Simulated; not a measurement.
Reactions of CH$_{8}$AsBSi (`B[AsH]C[SiH3]`).

Isolated molecules relaxed with PBE0-D4/def2-TZVP; ΔE leaves out vibrations. CCSD(T)/CBS is the MP2 limit (def2-TZVPP, def2-QZVPP) plus CCSD(T) − MP2 in def2-TZVPP, frozen cores. This one scheme is used for every species. DFT in def2-TZVPP. For As, Ge outer-core shells are correlated without core-valence functions, which leaves a few kJ/mol of doubt a bond. Scalar relativity is left out up to krypton. One conformer a species, not always the lowest. Close contacts that the SMILES don't draw, and that count in the energies: H···B 1.36 Å in `B[As](C)[SiH3]`.

| reaction | CCSD(T)/CBS(def2) (kJ/mol) |
| --- | --- |
| `B[AsH]C[SiH3]` + `NB(O)Cl` → `BOB(N)Cl` + `[SiH3]C[AsH2]` | -93 |
| `B[AsH]C[SiH3]` + `[SiH3]SCS` → `[SiH3]C[AsH][SiH3]` + `BSCS` | -49 |
| `B[AsH]C[SiH3]` + NH₃ → `NC[SiH3]` + `B[AsH2]` | ? |
| `B[AsH]C[SiH3]` + `C[As](C)[SiH3]` → `B[As](C)[SiH3]` + `C[AsH]C[SiH3]` | ? |
| `B[AsH]C[SiH3]` + `[SiH3][GeH2][SiH3]` → `[BH2][GeH2][SiH3]` + `[SiH3]C[AsH][SiH3]` | ? |
| `B[AsH]C[SiH3]` + `N[AsH][SiH3]` → `B[AsH]N` + `[SiH3]C[AsH][SiH3]` | 4 |
| `B[AsH]C[SiH3]` + `B1O[SiH2]1` → `B[SiH]1BO1` + `[SiH3]C[AsH2]` | 31 |
| `B[AsH]C[SiH3]` + `C[SiH2][SiH](C)F` → `C[AsH]C[SiH3]` + `B[SiH2][SiH](C)F` | 64 |
| `B[AsH]C[SiH3]` + H₂S → `[SiH3]CS` + `B[AsH2]` | 33 |
| `B[AsH]C[SiH3]` + `C=CCN` → `BNCC=C` + `[SiH3]C[AsH2]` | -137 |

(1) Fill in the missing values. (Estimate.)

Largest T1 diagnostic: 0.021, for `B[SiH]1BO1`.

## Answers

(1) The calculation gave: `B[AsH]C[SiH3]` + NH₃ → `NC[SiH3]` + `B[AsH2]`: +73.6 kJ/mol; `B[AsH]C[SiH3]` + `C[As](C)[SiH3]` → `B[As](C)[SiH3]` + `C[AsH]C[SiH3]`: -17.0 kJ/mol; `B[AsH]C[SiH3]` + `[SiH3][GeH2][SiH3]` → `[BH2][GeH2][SiH3]` + `[SiH3]C[AsH][SiH3]`: +26.2 kJ/mol.

Wall times of runs on species here (3 to 14 atoms): PBE0-D4/def2-TZVPP single point (25 runs), 0.25 to 6 s each; MP2/def2-QZVPP single point (23 runs), 7 to 45 s each; PBE0-D4/def2-TZVP relaxation (25 runs), 0.6 s to 2.7 min each; PBE0-D4/def2-TZVP vibrational analysis (22 runs), 2.9 s to 3.7 min each. They ran on 2 to 4 threads of various AMD EPYC, Arm Neoverse and Intel Xeon processors (where recorded). Some hosts were shared, so the times are rough. The program was a development build.
